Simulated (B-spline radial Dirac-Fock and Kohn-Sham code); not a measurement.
Calculated with an atomic code on a B-spline grid, using the Dirac equation of a negative muon with reduced mass in the field of a spherical finite nucleus, with the Uehling potential to all orders; nuclear polarisation, deformation, hyperfine structure, self-energy, higher-order vacuum polarisation, relativistic recoil and electron screening are left out. The nuclear charge is a Fermi distribution (skin thickness 2.3 fm).

**Question.** A muonic atom of atomic mass 221.02 u emits these computed lines: 2p3/2 → 1s1/2 6124 keV, 3d5/2 → 2p3/2 2704 keV, 4f7/2 → 3d5/2 1033 keV, 5g9/2 → 4f7/2 475.1 keV. Which element is it, and what rms charge radius was used?

**Answer.** Radon (Z = 86, nuclide ²²¹Rn); the high transitions hardly feel the nucleus and fix Z. The 2p → 1s line lies 11930 keV below the value for a point nucleus without QED, which for this nuclear model gives a radius near 5.68 fm (5.6834 fm was used).
